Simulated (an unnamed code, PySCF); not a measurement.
C3H8GeO3, SMILES C=C[CH2][Ge]([OH])([OH])[OH] (connectivity only; charge and spin as stated), charge +1, multiplicity 2. Atoms are numbered in the order given.

```xyz
15

O     -0.2011     1.6071     0.4999
Ge    -0.4473    -0.0701     0.1064
O     -1.4999    -0.7947     1.2817
O     -0.7072    -0.4410    -1.5752
C      1.4649    -0.8550     0.3392
C      2.1389    -0.1207    -0.6672
C      2.7358     1.1242    -0.4480
H     -0.8364     1.9849     1.1248
H     -1.9186    -1.6347     1.0483
H     -1.5453    -0.1534    -1.9639
H      1.6663    -0.5978     1.3886
H      1.2863    -1.9201     0.1389
H      2.1460    -0.5298    -1.6847
H      2.6671     1.6189     0.5255
H      3.2828     1.6284    -1.2493
```
Charge +1, spin multiplicity 2.

Geometry: PBE0-D3(BJ)/def2-SVP. One conformer was computed; it need not be the lowest.

Two levels are set side by side: PBE-D3(BJ)/def2-SVP (unnamed code) and PBE0-D3(BJ)/def2-SVP (unnamed code). Each level has its own optimised geometry; the coordinates shown are those of the second. Frequencies come from the Hessian of PySCF at each geometry. Differences are taken from unrounded values.

```json
[
 {"quantity": "mean bond length (Å)", "PBE0-D3(BJ)": "1.321"},
 {"quantity": "bond O1–Ge2 (Å)", "PBE0-D3(BJ)": "1.740"},
 {"quantity": "bond Ge2–O3 (Å)", "PBE0-D3(BJ)": "1.736"},
 {"quantity": "bond Ge2–O4 (Å)", "PBE0-D3(BJ)": "1.741"},
 {"quantity": "bond Ge2–C5 (Å)", "PBE0-D3(BJ)": "2.080"},
 {"quantity": "bond C5–C6 (Å)", "PBE0-D3(BJ)": "1.416"},
 {"quantity": "bond C6–C7 (Å)", "PBE0-D3(BJ)": "1.398"},
 {"quantity": "bond O1–H8 (Å)", "PBE0-D3(BJ)": "0.968"},
 {"quantity": "bond O3–H9 (Å)", "PBE0-D3(BJ)": "0.967"},
 {"quantity": "bond O4–H10 (Å)", "PBE0-D3(BJ)": "0.968"},
 {"quantity": "bond C5–H11 (Å)", "PBE0-D3(BJ)": "1.099"},
 {"quantity": "bond C5–H12 (Å)", "PBE0-D3(BJ)": "1.098"},
 {"quantity": "bond C6–H13 (Å)", "PBE0-D3(BJ)": "1.097"},
 {"quantity": "bond C7–H14 (Å)", "PBE0-D3(BJ)": "1.094"},
 {"quantity": "bond C7–H15 (Å)", "PBE0-D3(BJ)": "1.093"},
 {"quantity": "highest harmonic wavenumber (cm⁻¹)", "PBE0-D3(BJ)": "3866"},
 {"quantity": "mean harmonic wavenumber (cm⁻¹)", "PBE0-D3(BJ)": "1248"},
 {"quantity": "zero-point energy (kcal/mol)", "PBE0-D3(BJ)": "69.60"}
]
```

Q: What does PBE-D3(BJ) give, and how far is it from PBE0-D3(BJ)? (An estimate is asked for; the answer gives what the named calculation found.)

A: 
```csv
quantity,PBE-D3(BJ),PBE-D3(BJ) minus PBE0-D3(BJ)
mean bond length (Å),1.335,0.013
bond O1–Ge2 (Å),1.766,0.026
bond Ge2–O3 (Å),1.766,0.030
bond Ge2–O4 (Å),1.766,0.025
bond Ge2–C5 (Å),2.094,0.013
bond C5–C6 (Å),1.434,0.017
bond C6–C7 (Å),1.398,0.000
bond O1–H8 (Å),0.980,0.012
bond O3–H9 (Å),0.980,0.013
bond O4–H10 (Å),0.980,0.012
bond C5–H11 (Å),1.107,0.007
bond C5–H12 (Å),1.106,0.008
bond C6–H13 (Å),1.104,0.008
bond C7–H14 (Å),1.103,0.008
bond C7–H15 (Å),1.102,0.008
highest harmonic wavenumber (cm⁻¹),3686,-180
mean harmonic wavenumber (cm⁻¹),1203,-45
zero-point energy (kcal/mol),67.09,-2.51
```

GGA bonds tend to be longer and softer than those of functionals with exact exchange. Differences between two approximate levels are no errors against the true value.
